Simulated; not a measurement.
Dispersion coefficients C6 (hartree bohr^6) between ground-configuration atoms and ions, from the Casimir-Polder integral (3/pi) of alpha_A(iw) alpha_B(iw). All-electron calculation, scalar-relativistic Kohn-Sham, LDA (Slater exchange, VWN5 correlation), spin-polarised, spherical densities, finite nucleus; open shells are filled with parallel spins first (spin-orbit coupling, left out, can overturn this in heavy ions); Fermi nuclear charge, rms radius of each element as measured or else 0.836 A^(1/3) + 0.57 fm. Program: a radial shooting solver on a logarithmic mesh with Libxc functionals. Response by self-consistent Sternheimer equations with the Hartree and adiabatic LDA kernel, the relativistic mass of each level held fixed and spin-orbit coupling left out. For heavy and open-shell atoms this level of theory can miss by tens of per cent.

| C6 | I | Li2+ | Ho | K+ | No |
|---|---|---|---|---|---|
| I | 370.5 |  |  |  |  |
| Li2+ | 1.320 | 0.01025 |  |  |  |
| Ho | 759.8 | 2.064 | 1999 |  |  |
| K+ | 89.62 | 0.4223 | 158.3 | 24.68 |  |
| No | 657.2 | 1.973 | 1622 | 143.1 | 1337 |

Static polarisabilities (bohr^3): I ([Kr] 4d10 5s2 5p5) 34.10, Li2+ (1s1) 0.06139, Ho ([Xe] 4f11 6s2) 140.1, K+ ([Ar]) 5.741, No ([Rn] 5f14 7s2) 101.3. The combination rule 2 Ca Cb / ((alpha_b/alpha_a) Ca + (alpha_a/alpha_b) Cb) gives 1.194 for Li2+-I, against 1.320 from the integral.

Run times: 5 timed runs behind this took 0.06 to 2 s of wall time each (median 1.2 s), on one thread (processor not recorded).
